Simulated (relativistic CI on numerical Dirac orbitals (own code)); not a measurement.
# U³⁸⁺: computed level list

Calculated at this level of theory: Dirac-Coulomb-Breit CI, orbitals from a KLI potential per configuration, model QED (radiative potential, 1s self-energy scaled to tabulated hydrogen-like ionisation energies), unscaled Slater integrals (own radial code, finite nucleus).

Configurations in the expansion (outside the closed core [Ar] 3d10 4p6): 4s2 4d10 4f8, 4s2 4d9 4f9, 4s2 4d10 4f7 5s, 4s2 4d8 4f10, 4s2 4d10 4f6 5s2, 4s 4d10 4f9, 4s2 4d10 4f7 6s, 4d10 4f10, 4s2 4d10 4f7 7s, 4s 4d10 4f7 5s2. Levels of other configurations are missing.

The lowest level is 4s2 4d10 4f8 5G_6, with 34 % of that term; Hund's rules for 4s2 4d10 4f8 give 7F with J = 6, of which the calculation keeps J, while another term leads.

```tsv
No.	Configuration	Term	J	E (cm⁻¹)	%	Next component (%)	Landé g	jj configuration (%)
1	4s2 4d10 4f8	5G	6	0.0	34	33 7F	1.309	4f7/2^2 (73)
2	4s2 4d10 4f8	5D	4	14235.5	29	23 3F	1.300	4f7/2^2 (81)
3	4s2 4d10 4f8	3P	2	47464.5	25	23 5D	1.335	4f7/2^2 (71)
4	4s2 4d10 4f8	7F	5	65845.1	55	24 5G	1.378	4f5/2^5 4f7/2^3 (76)
5	4s2 4d10 4f8	7F	3	78865.5	40	26 5D	1.361	4f5/2^5 4f7/2^3 (79)
6	4s2 4d10 4f8	5D	0	80361.8	32	29 3P		4f7/2^2 (43)
7	4s2 4d10 4f8	7F	6	83694.3	31	19 3K	1.132	4f5/2^5 4f7/2^3 (63)
8	4s2 4d10 4f8	7F	1	96966.0	42	36 5D	1.365	4f5/2^5 4f7/2^3 (72)
9	4s2 4d10 4f8	3H	4	108577.7	21	18 5D	1.103	4f5/2^5 4f7/2^3 (72)
10	4s2 4d10 4f8	5L	10	117631.5	41	38 3M	1.111	4f5/2^5 4f7/2^3 (91)
11	4s2 4d10 4f8	3I	7	120370.4	25	22 5H	1.107	4f5/2^5 4f7/2^3 (96)
12	4s2 4d10 4f8	5H	5	133001.3	20	16 3H	1.114	4f5/2^5 4f7/2^3 (86)
13	4s2 4d10 4f8	3K	8	134267.5	31	21 5I	1.102	4f5/2^5 4f7/2^3 (90)
14	4s2 4d10 4f8	5G	3	141085.2	21	19 3F	0.951	4f5/2^5 4f7/2^3 (83)
15	4s2 4d10 4f8	5L	9	141552.6	27	26 5K	1.111	4f5/2^5 4f7/2^3 (85)
16	4s2 4d10 4f8	3H	6	147276.5	25	15 3I	1.076	4f5/2^5 4f7/2^3 (87)
17	4s2 4d10 4f8	3H	5	148114.5	22	21 5G	1.139	4f5/2^5 4f7/2^3 (94)
18	4s2 4d10 4f8	7F	4	150899.3	48	21 5D	1.373	4f5/2^4 4f7/2^4 (73)
19	4s2 4d10 4f8	3F	2	150914.1	34	28 5G	0.806	4f5/2^5 4f7/2^3 (62)
20	4s2 4d10 4f8	7F	2	159644.5	34	13 5G	1.252	4f5/2^4 4f7/2^4 (54)
21	4s2 4d10 4f8	3I	7	160344.1	28	21 3K	1.088	4f5/2^5 4f7/2^3 (89)
22	4s2 4d10 4f8	5F	4	173811.1	27	19 5D	1.246	4f5/2^5 4f7/2^3 (59)
23	4s2 4d10 4f8	5D	3	173981.4	32	16 5F	1.337	4f5/2^5 4f7/2^3 (79)
24	4s2 4d10 4f8	3H	6	174570.7	19	15 3K	1.084	4f5/2^4 4f7/2^4 (50)
25	4s2 4d10 4f8	5P	2	177975.9	22	18 3P	1.485	4f5/2^5 4f7/2^3 (76)
26	4s2 4d10 4f8	7F	0	181704.5	46	24 1S		4f5/2^4 4f7/2^4 (66)
27	4s2 4d10 4f8	3H	5	182250.5	24	21 7F	1.162	4f5/2^4 4f7/2^4 (49)
28	4s2 4d10 4f8	3H	4	182835.1	34	17 1G	0.909	4f5/2^5 4f7/2^3 (81)
29	4s2 4d10 4f8	3K	8	187740.2	33	26 5K	1.099	4f5/2^5 4f7/2^3 (79)
30	4s2 4d10 4f8	5G	6	188420.4	25	22 3H	1.162	4f5/2^5 4f7/2^3 (53)
31	4s2 4d10 4f8	3P	2	191677.7	37	21 5F	1.165	4f5/2^5 4f7/2^3 (50)
32	4s2 4d10 4f8	5F	1	197876.1	37	29 3D	0.680	4f5/2^5 4f7/2^3 (65)
33	4s2 4d10 4f8	5H	7	199785.9	41	33 5L	1.099	4f5/2^4 4f7/2^4 (94)
34	4s2 4d10 4f8	3G	5	201555.6	23	13 3H	1.085	4f5/2^5 4f7/2^3 (59)
35	4s2 4d10 4f8	5L	8	210524.1	45	25 5I	1.108	4f5/2^4 4f7/2^4 (89)
36	4s2 4d10 4f8	5L	10	211071.4	38	29 3O	1.045	4f5/2^4 4f7/2^4 (90)
37	4s2 4d10 4f8	5L	9	211756.0	48	18 3M	1.102	4f5/2^4 4f7/2^4 (82)
38	4s2 4d10 4f8	5H	6	214893.6	40	18 3I	1.106	4f5/2^4 4f7/2^4 (74)
39	4s2 4d10 4f8	3D	3	215442.8	23	16 3F	1.195	4f5/2^4 4f7/2^4 (62)
40	4s2 4d10 4f8	5I	4	215918.9	24	24 5G	0.991	4f5/2^4 4f7/2^4 (84)
41	4s2 4d10 4f8	3P	0	216786.2	44	36 5D		4f5/2^4 4f7/2^4 (33)
42	4s2 4d10 4f8	3I	7	217436.6	28	26 5I	1.140	4f5/2^5 4f7/2^3 (78)
43	4s2 4d10 4f8	3F	3	224232.3	31	24 1F	1.012	4f5/2^5 4f7/2^3 (73)
44	4s2 4d10 4f8	5I	5	225248.0	22	21 5G	1.048	4f5/2^4 4f7/2^4 (88)
45	4s2 4d10 4f8	5G	4	226545.0	20	17 5D	1.096	4f5/2^4 4f7/2^4 (69)
```

Energies count from the lowest computed level. Filled j subshells are mostly left out of the jj labels.

The mean weight of the leading LS term, summed over parents, in these 45 levels is 32 %, and that of the leading jj configuration (from the same eigenvectors) 73 %, so the LS labels are nominal.

At this charge energies of transitions that change n are usually good to better than 1 %, and those within a shell (Δn = 0) to a few per cent. Terms inside the open d or f shell come out too wide with unscaled integrals, by 10 to 20 % near the neutral atom and by less at high charge.

LS names give the leading component of a level, which can be under half, so a name can repeat, a term be missing and a line seem to break the LS rules.

Time and hardware: the calculation behind this took 27 s (wall time) on one thread (processor not recorded).
